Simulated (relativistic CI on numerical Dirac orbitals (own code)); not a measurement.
Radial Dirac CI calculation of Tm XXXII.

Command:

```sh
python run_levels.py task.json out
```

Input:

```
atom Tm  Z=69  charge=31  electrons=38
nucleus A=169  rms_radius_fm=5.2256
hamiltonian dirac-coulomb  breit=on  qed=on  c_scale=1
orbitals kli  potential=per-configuration
slater_scale 1
correlation none
mixing on
grid step=0.0125 r_max=3.29
scf mixing=0.4 start=previous max_iterations=150 tolerance=2e-08 node_fill=0.05
configurations
  [Kr] 4d2
end
```

Output:

```
SCF 1: [Kr] 4d2
 iter      energy (Ha)   residual   last orbital (Ha)
    1    -12975.673163   3.86e+00    -36.17542
    2    -13055.648677   1.92e+00    -40.29374
    3    -13072.805106   1.47e-01    -43.71956
    4    -13072.877132   9.54e-02    -44.06501
    5    -13072.920708   8.06e-03    -43.86311
    6    -13072.921654   2.64e-03    -43.83678
    7    -13072.921575   1.08e-04    -43.84266
    8    -13072.921572   1.79e-06    -43.84301
    9    -13072.921572   7.97e-07    -43.84301
   10    -13072.921572   5.19e-09    -43.84302
orbital energies (Ha): 3p3/2 -110.6929  3d3/2 -98.1493  3d5/2 -96.4424  4s -54.8409  4p1/2 -51.7102  4p3/2 -49.4440  4d3/2 -44.3245  4d5/2 -43.8430
configuration averages (Ha): Dirac-Coulomb, Breit, QED
  4d2                         -13072.921572   13.322082    9.089172
levels: no., configuration, term, J, E (cm-1), weight
   1 4d2                    3F   2                0.0  0.79
   2 4d2                    3P   0            61325.0  0.79
   3 4d2                    3F   3            92029.8  1.00
   4 4d2                    3P   2           123127.4  0.48
   5 4d2                    1G   4           129613.3  0.54
   6 4d2                    3P   1           133200.2  1.00
   7 4d2                    3F   4           211477.8  0.54
   8 4d2                    3P   2           230460.4  0.49
   9 4d2                    1S   0           304978.4  0.79
lowest total energy -13051.142929 Ha
end: converged
```

Against the reference input this run has: end of the grid at 3.29 bohr, start potential previous. The reference run ends at -13051.142929 Ha with Breit and QED terms. The change (end of the grid at 3.29 bohr, start potential previous) leaves the energy and the levels as they were.
